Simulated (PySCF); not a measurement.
CH₆N₂OSi₂.
Bonds: O1–C2 (double), C2–N3, N3–Si4, Si4–N5, N5–Si6, N3–Si6. Hydrogens: H7 on C2; H8, H9 on Si4; H10 on N5; H11, H12 on Si6.

Level of theory: PySCF, PBE0-D3(BJ)/def2-SVP geometry optimisation, gas phase.

Problem. Give the optimised bond lengths and angles.

Solution. 
```json
{"bond": "O1=C2", "length (bohr)": "2.285", "order": "double"}
{"bond": "C2–N3", "length (bohr)": "2.572", "order": "single"}
{"bond": "N3–Si4", "length (bohr)": "3.351", "order": "single"}
{"bond": "Si4–N5", "length (bohr)": "3.286", "order": "single"}
{"bond": "N5–Si6", "length (bohr)": "3.311", "order": "single"}
{"bond": "N3–Si6", "length (bohr)": "3.370", "order": "single"}
{"bond": "C2–H7", "length (bohr)": "2.111", "order": "single"}
{"bond": "Si4–H8 and 3 like bonds", "length (bohr)": "2.819", "order": "single"}
{"bond": "N5–H10", "length (bohr)": "1.908", "order": "single"}
```

Bonds in one row agree within 0.02 bohr and their mean is given. Orders are formal, as drawn. A selection of angles:
```json
{"angle": "O1–C2–N3", "degrees": "123.7"}
{"angle": "O1–C2–H7", "degrees": "122.0"}
{"angle": "N3–C2–H7", "degrees": "114.3"}
{"angle": "C2–N3–Si4", "degrees": "139.5"}
{"angle": "C2–N3–Si6", "degrees": "126.8"}
{"angle": "Si4–N3–Si6", "degrees": "93.6"}
{"angle": "N3–Si4–N5", "degrees": "85.6"}
{"angle": "N3–Si4–H8", "degrees": "114.1"}
{"angle": "N5–Si4–H8", "degrees": "116.5"}
{"angle": "H8–Si4–H9", "degrees": "108.2"}
{"angle": "Si4–N5–Si6", "degrees": "95.9"}
{"angle": "Si4–N5–H10", "degrees": "132.1"}
{"angle": "N5–Si6–H11", "degrees": "115.7"}
{"angle": "N3–Si6–H11", "degrees": "114.7"}
{"angle": "H11–Si6–H12", "degrees": "109.6"}
```

Dihedral angles: O1–C2–N3–Si4 180° (antiperiplanar); C2–N3–Si4–N5 180° (antiperiplanar); N3–Si4–N5–Si6 0° (synperiplanar); Si4–N5–Si6–N3 0° (synperiplanar); C2–N3–Si6–N5 180° (antiperiplanar).

N5 (nitrogen bridging silicon atoms) is planar (angles 132.1°, 132.0° and 95.9°, sum 360.0°, 0.01 Å off the plane of its three neighbours). Si4 (SiH2 silicon) has angles from 85.6° to 116.8°. The 6 heavy atoms lie in one plane (0.001 Å rms). The 4 N–Si bonds span 1.739 Å (Si4–N5, drawn single) to 1.783 Å (N3–Si6, drawn single), a spread of 0.044 Å. The 4-membered ring N3–Si4–N5–Si6 has internal angles of 84.9° to 95.9°; it is planar, 0.00 Å rms from its mean plane, widest ring torsion 0°. N3 (amide nitrogen) is planar (angles 139.5°, 126.8° and 93.6°, sum 360.0°, 0.00 Å off the plane of its three neighbours).

Point group: Cs (every atom within 0.08 Å of its image). Not checked by PBE0-D3(BJ)/def2-SVP frequencies. The numbers are those of one conformer.

Run time: the PBE0-D3(BJ)/def2-SVP geometry optimisation behind this (12 atoms in its input) took 52 s on one thread of Arm Neoverse V2, with a peak memory of 0.51 GiB. The host was shared with other jobs, which can slow a run.
